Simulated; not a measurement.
Reaction (hydrogenolysis of a B–N bond): `CBN[SiH2]C` + H₂ → `BC` + `C[SiH2]N`

Program: an electronic-structure code. Geometries: PBE0-D4/def2-TZVP. ΔE: electronic, gas phase. CBS: MP2 limit from def2 TZ/QZ plus the TZ coupled-cluster correction, frozen cores. This one scheme is used for every species. Functionals use def2-TZVPP. HSE06 is defined as in plane-wave codes. Each species was taken in one conformer, which may not be the lowest.

Is it downhill or uphill in electronic energy at CCSD(T)/CBS, and by how much? (An estimate is asked.)

The program gave: Uphill: ΔE = +122.5 kJ/mol.

What do these levels give: HSE06-D4, CAM-B3LYP-D4, BLYP, BHLYP, MP2/def2-SVP, CCSD/CBS(def2)? (An estimate is asked.)

The program gave: HSE06-D4 122.6, CAM-B3LYP-D4 120.9, BLYP 110.1, BHLYP 106.7, MP2/def2-SVP 139.5, CCSD/CBS(def2) 116.0 kJ/mol.

Largest T1 diagnostic among the species: 0.011.

Leaving LDA and LC-ωPBE aside and taking each functional with its dispersion term where it has one, the values, not all of them listed here, spread over 14.8 kJ/mol, from B2PLYP to revPBE-D4. LDA lies +17.7 kJ/mol from PBE without D4. At CCSD(T), def2-SVP lies +13.1 kJ/mol from the extrapolated value and def2-TZVPP +0.5 kJ/mol.

Wall times of runs on species here (2 to 15 atoms): CCSD(T)/def2-SVP single point (4 runs), 0.1 to 7 s each; PBE0-D4/def2-TZVP vibrational analysis (4 runs), 0.15 s to 3.6 min each. They ran on 2 to 4 threads of Arm Neoverse V2 (where recorded). Some hosts were shared with other jobs. The program was a development build.
